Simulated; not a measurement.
Reactions of `C#CC(=O)O`.

Gas-phase electronic energies from the program, PBE0-D4/def2-TZVP geometries. CBS: MP2 limit from def2 TZ/QZ plus the TZ coupled-cluster correction, frozen cores. This one scheme is used for every species, atoms too. Functionals use def2-TZVPP. Open shells (•) are unrestricted, without spin–orbit coupling. Spin–orbit coupling would lower the free atoms: a little for C, O. For Ge outer-core shells are correlated without core-valence functions, so the limit isn't a true one: a few kJ/mol of doubt a bond, and 10 to 20 or more in all where bonds break to atoms. Scalar relativity is left out up to krypton. One conformer a species, not always the lowest.

| reaction | CCSD(T)/CBS(def2) (kJ/mol) |
| --- | --- |
| `C#CC(=O)O` + trifluoromethane → `O=C(O)C(F)(F)F` + acetylene | ? |
| `C#CC(=O)O` + H₂ → `O=CO` + acetylene | -46 |
| `C#CC(=O)O` + CH₃OH → `C#COC` + `O=CO` | 59 |
| `C#CC(=O)O` + `[OH][GeH2][SiH3]` → `C#C[O][GeH2][SiH3]` + `O=CO` | 50 |
| `C#CC(=O)O` + H₂ → `C#CC=O` + H₂O | ? |
| `C#CC(=O)O` + SiH₄ → `C#CC(=O)[SiH3]` + H₂O | 33 |
| `C#CC(=O)O` → `C#COC=O` | 98 |
| `C#CC(=O)O` → 3 C• + 2 H• + 2 O• | 3278 |

Problem. Fill in the missing values. (An estimate is asked.)

Solution. The calculation gave: `C#CC(=O)O` + trifluoromethane → `O=C(O)C(F)(F)F` + acetylene: +25.7 kJ/mol; `C#CC(=O)O` + H₂ → `C#CC=O` + H₂O: -3.8 kJ/mol.

Largest T1 diagnostic: 0.016, for `C#CC(=O)O`.

Wall-clock times of runs on species here (2 to 11 atoms): PBE0-D4/def2-TZVPP single point (15 runs), 0.05 to 4.6 s each; PBE0-D4/def2-TZVP vibrational analysis (13 runs), 0.15 s to 4 min each. They ran on 2 to 4 threads of various AMD EPYC and Arm Neoverse processors (where recorded). Some hosts were shared, so the times are rough. The program was a development build.
